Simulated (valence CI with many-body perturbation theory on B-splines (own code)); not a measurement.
The numbers below are computed, except where a source is named.
**Level structure of Sg90+**

Method: valence CI with perturbative core correlation (CI+MBPT): six valence electrons over a frozen Dirac-Fock core [Ne], radial functions for each j: 9 s, 9 p, 8 d, 6 f, 3 g, 1 h, with the one-electron correlation potential Σ1 (screened to all orders), the two-electron term Σ2, the three-electron term Σ3, Breit, model QED; selected single and double excitations, second order for the rest, scaled by the run's own slope (own B-spline code, finite nucleus).

No measured spectrum was set against this ion. As an estimate, large intervals hold to a few tenths of a per cent, small ones and those within an open d or f shell to about a per cent. Among the levels kept, up to 1500 cm⁻¹ of a level comes from second order outside the variational space, and about a tenth of that is noise between levels of different J, which matters for small intervals.

Levels 1 to 45 of 53, with energies above the lowest level, (3s^2 3p1/2^2 3p3/2^2) J=2. "Leading %" is the weight of the configuration and term that name the level; weights of strongly mixed levels are sums over their largest components and can fall short, and the name can then belong to a minority configuration. In the jj column 3d3/2^4 stands for four electrons in 3d with j = 3/2.

```csv
No.,Configuration,Term,J,E (eV),Leading %,g,Second component,Leading jj
1,3s²3p⁴,³P,2,0.0,67,1.306,33 % 3s²3p⁴ ¹D,3s^2 3p1/2^2 3p3/2^2 (100 %)
2,3s²3p⁴,¹S,0,31.9,66,,34 % 3s²3p⁴ ³P,3s^2 3p1/2^2 3p3/2^2 (100 %)
3,3s²3p³3d,³D°,2,377.0,33,1.031,19 % 3s²3p³3d ³F°,3s^2 3p1/2^2 3p3/2 3d3/2 (100 %)
4,3s²3p³3d,³F°,3,390.9,27,1.045,22 % 3s²3p³3d ³G°,3s^2 3p1/2^2 3p3/2 3d3/2 (100 %)
5,3s²3p³3d,³D°,1,391.9,36,1.052,27 % 3s²3p³3d ³P°,3s^2 3p1/2^2 3p3/2 3d3/2 (100 %)
6,3s²3p³3d,³P°,0,392.5,66,,23 % 3s²3p³3d ⁵D°,3s^2 3p1/2^2 3p3/2 3d3/2 (100 %)
7,3s²3p²3d²,³F,2,770.8,41,0.758,20 % 3s²3p²3d² ⁵G,3s^2 3p1/2^2 3d3/2^2 (100 %)
8,3s²3p³3d,³F°,4,801.1,52,1.224,23 % 3s²3p³3d ⁵D°,3s^2 3p1/2^2 3p3/2 3d5/2 (100 %)
9,3s²3p²3d²,³P,0,812.8,60,,24 % 3s²3p²3d² ⁵D,3s^2 3p1/2^2 3d3/2^2 (100 %)
10,3s²3p³3d,³D°,2,816.4,34,1.194,22 % 3s²3p³3d ¹D°,3s^2 3p1/2^2 3p3/2 3d5/2 (100 %)
11,3s²3p³3d,³D°,3,842.9,48,1.204,15 % 3s²3p³3d ³F°,3s^2 3p1/2^2 3p3/2 3d5/2 (100 %)
12,3s²3p³3d,³D°,1,862.3,31,1.061,29 % 3s²3p³3d ³P°,3s^2 3p1/2^2 3p3/2 3d5/2 (100 %)
13,3s²3p²3d²,³F,3,1204.7,34,1.055,19 % 3s²3p²3d² ⁵G,3s^2 3p1/2^2 3d3/2 3d5/2 (100 %)
14,3s²3p²3d²,³P,2,1221.8,23,1.143,19 % 3s²3p²3d² ³F,3s^2 3p1/2^2 3d3/2 3d5/2 (100 %)
15,3s²3p²3d²,¹G,4,1226.9,27,1.027,21 % 3s²3p²3d² ³H,3s^2 3p1/2^2 3d3/2 3d5/2 (100 %)
16,3s²3p²3d²,³P,1,1232.0,38,1.479,29 % 3s²3p²3d² ⁵D,3s^2 3p1/2^2 3d3/2 3d5/2 (100 %)
17,3s²3p²3d²,³F,4,1651.3,35,1.168,13 % 3s²3p²3d² ⁵D,3s^2 3p1/2^2 3d5/2^2 (100 %)
18,3s²3p²3d²,³P,2,1667.8,23,1.179,16 % 3s²3p²3d² ¹D,3s^2 3p1/2^2 3d5/2^2 (100 %)
19,3s²3p²3d²,³P,0,1708.7,62,,21 % 3s²3p²3d² ¹S,3s^2 3p1/2^2 3d5/2^2 (100 %)
20,3s²3p⁴,³P,1,2164.6,100,1.475,,3s^2 3p1/2 3p3/2^3 (100 %)
21,3s²3p⁴,¹D,2,2177.3,67,1.131,33 % 3s²3p⁴ ³P,3s^2 3p1/2 3p3/2^3 (99 %)
22,3s3p⁵,³P°,2,2496.1,79,1.409,8 % 3s²3p³3d ³D°,3s 3p1/2^2 3p3/2^3 (79 %)
23,3s²3p³3d,⁵D°,1,2511.8,33,1.139,16 % 3s3p⁵ ¹P°,3s^2 3p1/2 3p3/2^2 3d3/2 (74 %)
24,3s²3p³3d,³F°,2,2524.0,40,1.036,31 % 3s²3p³3d ⁵D°,3s^2 3p1/2 3p3/2^2 3d3/2 (96 %)
25,3s²3p³3d,⁵D°,0,2526.4,55,,24 % 3s²3p³3d ³P°,3s^2 3p1/2 3p3/2^2 3d3/2 (100 %)
26,3s²3p³3d,³G°,3,2534.5,38,1.033,25 % 3s²3p³3d ³F°,3s^2 3p1/2 3p3/2^2 3d3/2 (100 %)
27,3s²3p³3d,³D°,1,2537.8,26,1.082,22 % 3s3p⁵ ¹P°,3s^2 3p1/2 3p3/2^2 3d3/2 (65 %)
28,3s²3p³3d,³G°,4,2543.0,50,1.020,39 % 3s²3p³3d ¹G°,3s^2 3p1/2 3p3/2^2 3d3/2 (100 %)
29,3s²3p³3d,³F°,2,2568.7,69,0.767,18 % 3s²3p³3d ¹D°,3s^2 3p1/2 3p3/2^2 3d3/2 (98 %)
30,3s²3p³3d,³D°,3,2593.1,32,1.138,27 % 3s²3p³3d ¹F°,3s^2 3p1/2 3p3/2^2 3d3/2 (99 %)
31,3s²3p³3d,³D°,2,2611.3,31,1.240,22 % 3s²3p³3d ³P°,3s^2 3p1/2 3p3/2^2 3d3/2 (86 %)
32,3s²3p³3d,³P°,1,2622.4,26,1.216,22 % 3s²3p³3d ³D°,3s^2 3p1/2 3p3/2^2 3d3/2 (92 %)
33,3s²3p³3d,³D°,1,2646.7,23,1.067,22 % 3s3p⁵ ¹P°,3s^2 3p1/2 3p3/2^2 3d3/2 (67 %)
34,3s3p⁴3d,⁵D,2,2850.5,30,1.362,23 % 3s3p⁴3d ³D,3s 3p1/2^2 3p3/2^2 3d3/2 (93 %)
35,3s3p⁴3d,⁵P,1,2856.1,35,1.660,19 % 3s3p⁴3d ⁵D,3s 3p1/2^2 3p3/2^2 3d3/2 (93 %)
36,3s3p⁴3d,⁵D,3,2866.2,27,1.259,15 % 3s3p⁴3d ³F,3s 3p1/2^2 3p3/2^2 3d3/2 (96 %)
37,3s3p⁴3d,³F,4,2871.6,37,1.178,22 % 3s3p⁴3d ⁵F,3s 3p1/2^2 3p3/2^2 3d3/2 (92 %)
38,3s3p⁴3d,³D,1,2891.3,13,1.036,11 % 3s3p⁴3d ⁵P,3s 3p1/2^2 3p3/2^2 3d3/2 (58 %)
39,3s²3p²3d²,⁵G,2,2894.9,20,0.840,10 % 3s²3p²3d² ⁵F,3s^2 3p1/2 3p3/2 3d3/2^2 (70 %)
40,3s3p⁴3d,³D,1,2908.0,31,0.421,26 % 3s²3p²3d² ⁵F,3s^2 3p1/2 3p3/2 3d3/2^2 (50 %)
41,3s²3p²3d²,³G,3,2909.4,18,0.930,14 % 3s3p⁴3d ³G,3s^2 3p1/2 3p3/2 3d3/2^2 (54 %)
42,3s3p⁴3d,³P,0,2910.1,53,,12 % 3s²3p²3d² ³P,3s 3p1/2^2 3p3/2^2 3d3/2 (70 %)
43,3s3p⁴3d,³D,2,2923.0,28,1.107,15 % 3s3p⁴3d ¹D,3s 3p1/2^2 3p3/2^2 3d3/2 (80 %)
44,3s²3p²3d²,³H,4,2933.6,36,0.971,17 % 3s²3p²3d² ¹G,3s^2 3p1/2 3p3/2 3d3/2^2 (93 %)
45,3s²3p²3d²,⁵G,3,2934.5,21,0.956,14 % 3s²3p²3d² ³F,3s^2 3p1/2 3p3/2 3d3/2^2 (67 %)
```

The ionisation energy to 3s²3p³ ²P°3/2 of the next ion comes out as 14002 eV (NIST: 14000 ± 300 eV (theoretical)). All 53 levels together are meant to be complete up to 2980.9 eV.

Cost: the run behind this took 7.2 min of wall time on one thread of Intel Xeon at 2.3 GHz. The host was shared with other jobs.
